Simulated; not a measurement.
`C/C(O)=N\[SiH3]` + `[SH][In]([Cl])[Cl]` → `C[S][In]([Cl])[Cl]` + `O/C=N/[SiH3]`  (substitution at a C–C bond)

Computed with an electronic-structure code on PBE0-D4/def2-TZVP structures; ΔE is electronic, products minus reactants. CCSD(T)/CBS is the MP2 limit (def2-TZVPP, def2-QZVPP) plus CCSD(T) − MP2 in def2-TZVPP, frozen cores. Double bonds are as drawn, so ΔE can hold a change between cis and trans. Elements past krypton have def2 core potentials. For In outer-core shells are correlated without core-valence functions, which leaves a few kJ/mol of doubt a bond. Each species was taken in one conformer, which may not be the lowest.

```
             species  CCSD/def2-TZVPP energy (Eh)
   `C/C(O)=N\[SiH3]`                   -499.11287
`[SH][In]([Cl])[Cl]`                  -1507.38005
`C[S][In]([Cl])[Cl]`                  -1546.60505
      `O/C=N/[SiH3]`                   -459.87243
```

(1) Work out ΔE.

Largest T1 diagnostic among the species: 0.014.

Answers

(1) ΔE = (-1546.60505) + (-459.87243) − (-499.11287) − (-1507.38005) = 0.01544 Eh = +9.7 kcal/mol. CCSD(T)/CBS gives +8.9 kcal/mol.

From PBE to PBE0 (25 % exact exchange), in def2-TZVPP and without D4, ΔE moves by +1.1 kcal/mol.

Wall-clock times of runs on species here (5 to 12 atoms): PBE0-D4/def2-TZVPP single point (4 runs), 2.9 to 4.4 s each; CCSD(T)/def2-TZVPP single point (4 runs), 84 s to 3.8 min each. They ran on 2 to 4 threads of Arm Neoverse V1 or Arm Neoverse V2 (where recorded). Some hosts were shared, and the program was a development build.
